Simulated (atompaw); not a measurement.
niobium: PAW (atompaw) pseudisation with PBE, scalar-relativistic reference atom.

atompaw 4.2.0.5 input, output lines left out:

```
Nb 41
GGA-PBE scalarrelativistic loggrid 1500 logderivrange -6 5 276
5 5 4 0 0 0
5 0 1
5 1 0
4 2 4
0 0 0
c
c
c
v
v
c
c
v
v
c
v
2
2.65 2.55 2.05 2.50
n
n
y
3.9
n
modrrkj vanderbiltortho besselshape
3 0 troulliermartins
1.70
2.65
1.40
2.65
2.65
2.65
```

All-electron outer shells of the reference configuration (PBE, scalar-relativistic, ld1.x):

```json
{"shell": "3p", "level (eV)": "-346.84", "outermost node (bohr)": "0.17", "outermost maximum (bohr)": "0.39"}
{"shell": "3d", "level (eV)": "-196.29", "outermost node (bohr)": "–", "outermost maximum (bohr)": "0.33"}
{"shell": "4s", "level (eV)": "-58.39", "outermost node (bohr)": "0.53", "outermost maximum (bohr)": "1.04"}
{"shell": "4p", "level (eV)": "-34.52", "outermost node (bohr)": "0.54", "outermost maximum (bohr)": "1.12"}
{"shell": "5s", "level (eV)": "-3.98", "outermost node (bohr)": "1.41", "outermost maximum (bohr)": "3.08"}
{"shell": "4d", "level (eV)": "-3.04", "outermost node (bohr)": "0.55", "outermost maximum (bohr)": "1.49"}
{"shell": "5p", "level (eV)": "-1.11", "outermost node (bohr)": "1.63", "outermost maximum (bohr)": "4.26"}
```

Calculated quality:

- Cutoffs needed: 25 Ry and 45 Ry (the cutoffs (Ry, on a coarse ladder) from which the occupation-weighted sum of valence levels, in a spherical-Bessel basis at the reference potential, stays within 10 and 1 mRy of its value at 400 Ry)
- Ghost test: no extra level below or beside the all-electron valence levels (s, p, d, f tested) (spherical-Bessel basis up to 400 Ry, 20 bohr box)
- Lowest eigenvalue of the overlap operator: 0.46 (d channel)
- Overlap eigenvalues printed by atompaw (projector basis): 0.38, 0.489, 0.65, 15.5, 71.7, 3.34e+03
- Share of each valence orbital outside the PAW sphere: 4s 0 %, 5s 78 %, 4p 1 %, 5p 94 %, 4d 27 %

Generation and tests took about 4.5 s on one core of a shared server CPU.
